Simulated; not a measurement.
Ra3+, configuration [Xe] 4f14 5d10 6s1.5 6p5 5f0.5 (fractional occupations, a model configuration). Method: Dirac Kohn-Sham, PBE, spin-unpolarised, spherical densities, finite nucleus; open shells are shared between the two j in proportion to 2j + 1; Fermi nuclear charge, rms radius 5.7211 fm; computed with a radial shooting solver on a logarithmic mesh with Libxc functionals.

Unscreened Slater integrals over Kohn-Sham orbitals (cm^-1). Large and small components are both included.

integral          value
F0(5f7/2,5f7/2)  105030
F2(5f7/2,5f7/2)   50766
F4(5f7/2,5f7/2)   32367
F6(5f7/2,5f7/2)   23457
F0(5f7/2,5f5/2)  106190
F2(5f7/2,5f5/2)   51317
F4(5f7/2,5f5/2)   32722
G2(5f7/2,5f5/2)   51286
G4(5f7/2,5f5/2)   32707
G6(5f7/2,5f5/2)   23706
F0(5f7/2,6p3/2)   99158
F2(5f7/2,6p3/2)   48596
G2(5f7/2,6p3/2)   39401
G4(5f7/2,6p3/2)   27896
F0(5f7/2,6p1/2)  105370
G4(5f7/2,6p1/2)   31397
F0(5f5/2,5f5/2)  107390
F2(5f5/2,5f5/2)   51916
F4(5f5/2,5f5/2)   33115
F0(5f5/2,6p3/2)  100030
F2(5f5/2,6p3/2)   48698
G2(5f5/2,6p3/2)   38984
G4(5f5/2,6p3/2)   27684
F0(5f5/2,6p1/2)  106440
G2(5f5/2,6p1/2)   44861
F0(6p3/2,6p3/2)   96146
F2(6p3/2,6p3/2)   52953
F0(6p3/2,6p1/2)  100930
G2(6p3/2,6p1/2)   53214
F0(6p1/2,6p1/2)  106900

Run time: the calculation behind this needed 0.26 s (wall time) on one thread (processor not recorded).
